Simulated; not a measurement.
Cu(C2H4)2 (C₄H₈Cu), relaxed as a doublet with UKS B3LYP-D4/def2-SVP, starting from the GFN2-xTB geometry. Force threshold 0.02 eV/Å.

Start:

```csv
atom,x (Å),y (Å),z (Å)
Cu1,-0.0006,0.0018,0.0002
C2,-1.0700,-1.2085,1.0088
C3,-1.6997,0.0474,0.8574
H4,-1.4279,-2.0488,0.4319
H5,-0.6390,-1.4679,1.9648
H6,-1.7390,0.7211,1.7010
H7,-2.5252,0.1400,0.1665
C8,1.0741,1.2115,-1.0018
C9,1.6955,-0.0502,-0.8640
H10,0.6428,1.4836,-1.9541
H11,1.4413,2.0434,-0.4182
H12,2.5242,-0.1560,-0.1791
H13,1.7234,-0.7172,-1.7135
```

```tsv
step	energy (eV)	largest force component (eV/Å)	SCF passes
1	-48909.8111	1.425	17
2	-48910.1099	0.865	21
3	-48910.2620	0.140	21
4	-48910.2663	0.026	24
5	-48910.2664	0.011	16
```

Force components are those of the run's own axes.

End:

Cartesian coordinates in Å:
```
Cu 0.000 0.001 0.000
C -1.191 -1.260 1.085
C -1.816 -0.002 0.941
H -1.485 -2.104 0.453
H -0.676 -1.523 2.015
H -1.796 0.729 1.757
H -2.604 0.148 0.195
C 1.192 1.260 -1.085
C 1.816 0.001 -0.940
H 0.677 1.523 -2.016
H 1.485 2.105 -0.454
H 2.603 -0.148 -0.194
H 1.795 -0.729 -1.756
```

By distances, no bond broke or formed. The bond that changes most is Cu1–C8, from 1.90 to 2.05 Å (atoms count from 1).

No frequencies were taken in this run, so the end may be a saddle point.

It took 19 s on 4 threads of Arm Neoverse V1 on a shared host.
